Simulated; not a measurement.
Values are calculated unless marked as measured or tabulated.
Q: These are the eigenvalues of the occupied orbitals of an atom or ion with whole-number occupations (Ry). Code: a radial shooting solver on a logarithmic mesh with Libxc functionals. Model: Dirac Kohn-Sham, AM05, spin-unpolarised, spherical densities, finite nucleus; Fermi nuclear charge, rms radius of each element as measured or else 0.836 A^(1/3) + 0.57 fm.

| orbital | eigenvalue |
|---|---|
| 1s1/2 | -11831.57 |
| 2s1/2 | -2331.740 |
| 2p1/2 | -2264.467 |
| 2p3/2 | -1708.635 |
| 3s1/2 | -613.0078 |
| 3p1/2 | -580.9074 |
| 3p3/2 | -448.5266 |
| 3d3/2 | -398.0557 |
| 3d5/2 | -373.6691 |
| 4s1/2 | -168.3953 |
| 4p1/2 | -153.1014 |
| 4p3/2 | -116.3707 |
| 4d3/2 | -92.34089 |
| 4d5/2 | -86.02937 |
| 4f5/2 | -54.35266 |
| 4f7/2 | -52.54960 |
| 5s1/2 | -40.81238 |
| 5p1/2 | -34.25536 |
| 5p3/2 | -24.27923 |
| 5d3/2 | -14.70202 |
| 5d5/2 | -13.24914 |
| 6s1/2 | -6.72783 |
| 6p1/2 | -4.64097 |
| 6p3/2 | -2.96350 |
| 5f5/2 | -2.43837 |
| 5f7/2 | -2.19285 |
| 7s1/2 | -0.96803 |
| 6d3/2 | -0.82487 |

Which element is it, and in what charge state? The configuration may be excited. Open shells, if any, fill j = l - 1/2 first.

A: Z = 105, dubnium, charge +1: Db+ in [Rn] 5f14 6d2 7s2. The list shows which subshells hold electrons but not how many an open one holds; the 1s level, -5915.8 hartree, gives Z - s = 108.8 by -(Z - s)^2/2, which with screening and relativity narrows Z to a few neighbours, and the depths of the outer levels then fix element, charge and occupations together.

Cost: the run behind this took 0.2 s on one thread (processor not recorded).
